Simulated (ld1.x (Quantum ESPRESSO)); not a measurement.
# PBEsol PAW dataset for H, scalar-relativistic all-electron reference.

Input for ld1.x (Quantum ESPRESSO) 7.5:

```
&input
   title='H', zed=1., rel=1, dft='PBESOL', iswitch=3,
   config='1s1 2p-2',
   nld=2, rlderiv=0.95, eminld=-2.0, emaxld=5.0, deld=0.02
 /
 &inputp
   pseudotype=3, lpaw=.true., tm=.true., lloc=-1, rcloc=0.80,
   nlcc=.false.,
   which_augfun='BESSEL', rmatch_augfun=0.50,
   file_pseudopw='H.UPF', file_wfcaegen='ae.wfc', file_wfcncgen='nc.wfc', file_beta='beta', file_chi='chi', file_wfcusgen='us.wfc'
 /
3
1S  1  0   1.00   0.00  0.75  0.85  0.0
1S  1  0   0.00   0.20  0.75  0.85  0.0
2P  2  1  -2.00   0.40  0.70  0.75  0.0
 &test
   configts(1)='1s1'
 /
```

Command:

```bash
ld1.x < H.in > H.out
```

Output (shortened: banner, matrices, multipoles, cross overlaps and the repeated all-electron block are left out):

```
Program LD1 v.7.5

     !!!!!!!!!!!!!!!!!!! WARNING !!!!!!!!!!!!!!!!!!!!!!!
     Message from routine ld1_readin:
     US requires at least two energies per channel 2P
     !!!!!!!!!!!!!!!!!!!!!!!!!!!!!!!!!!!!!!!!!!!!!!!!!!!
     --------------------------- All-electron run ----------------------------

     H
     scalar relativistic calculation

     atomic number is  1.00
     dft =PBESOL   lsd =0 sic =0 latt =0  beta=0.20 tr2=1.0E-14
     Exchange-correlation= PBESOL
                           (   1   4  10   8   0   0   0)
     mesh = 929 r(mesh) =  99.48432 a.u. xmin = -7.00 dx = 0.01250
     1 Ry =  13.60569312 eV, c = 137.03599908

     n l     nl                  e(Ry)          e(Ha)          e(eV)
     1 0     1S 1( 1.00)        -0.4654        -0.2327        -6.3320

     final scf error:  8.6E-15 reached in  12 iterations

     Etot =      -0.900064 Ry,      -0.450032 Ha,     -12.246000 eV

     Ekin =       0.871458 Ry,       0.435729 Ha,      11.856796 eV
     Encl =      -1.865461 Ry,      -0.932731 Ha,     -25.380892 eV
     Eh   =       0.573310 Ry,       0.286655 Ha,       7.800273 eV
     Exc  =      -0.479371 Ry,      -0.239686 Ha,      -6.522177 eV

     normalization and overlap integrals

     s(1S/1S) =  1.000000  <r> =   1.6518  <r2> =    3.7265  r(max) =   1.0513

     ------------------------ End of All-electron run ------------------------

     --------------------- Generating PAW atomic setup --------------------

      Generating local potential from pseudized AE potential:
      Matching radius rcloc =   0.8000

      Local pseudo, rcloc= 0.799 Estimated cut-off energy=    35.77 Ry

      Computing core charge for PAW:
      Integrated core pseudo-charge :   0.00
      Wfc-us  1S rcutus= 0.839  Estimated cut-off energy=    61.97 Ry
      Wfc-us  1S rcutus= 0.839  Estimated cut-off energy=    63.47 Ry
      Wfc-us  2P rcutus= 0.741  Estimated cut-off energy=   123.83 Ry

     Required augmentation: BESSEL   radius:    0.500000
     Suggested rho cutoff for augmentation: 215.51 Ry

     Estimated PAW energy =   -0.899995 Ryd

     ------------------- End of pseudopotential generation -------------------

     Computing logarithmic derivative in   0.94532
     Computing logarithmic derivative in   0.94532
     Computing the partial wave expansion
     R is outside the sphere for l=    0 j= 0.00
     R is outside the sphere for l=    0 j= 0.00
     R is outside the sphere for l=    1 j= 0.00

     ---------------------- Testing the pseudopotential ----------------------

     H
     scalar relativistic calculation

     atomic number is  1.00   valence charge is  1.00
     dft = SLA  PW   PSX  PSC   lsd =0 sic =0 latt =0  beta=0.20 tr2=1.0E-14
     mesh = 929 r(mesh) =  99.48432 xmin = -7.00 dx = 0.01250

     n l     nl             e AE (Ry)        e PS (Ry)    De AE-PS (Ry)
     1 0     1S   1( 1.00)       -0.46539       -0.46539        0.00000

     eps = 3.4E-16  iter =  3

     Etot =      -0.900064 Ry,      -0.450032 Ha,     -12.246000 eV
     Etotps =    -0.899999 Ry,      -0.450000 Ha,     -12.245116 eV

     Ekin =       0.871525 Ry,       0.435763 Ha,      11.857705 eV
     Encl =      -1.865463 Ry,      -0.932732 Ha,     -25.380920 eV
     Ehrt =       0.573310 Ry,       0.286655 Ha,       7.800286 eV
     Ecxc =      -0.479372 Ry,      -0.239686 Ha,      -6.522186 eV

     ---------------------- End of pseudopotential test ----------------------
```

Generation and configuration tests took about 0.38 s on one core of a shared server CPU.
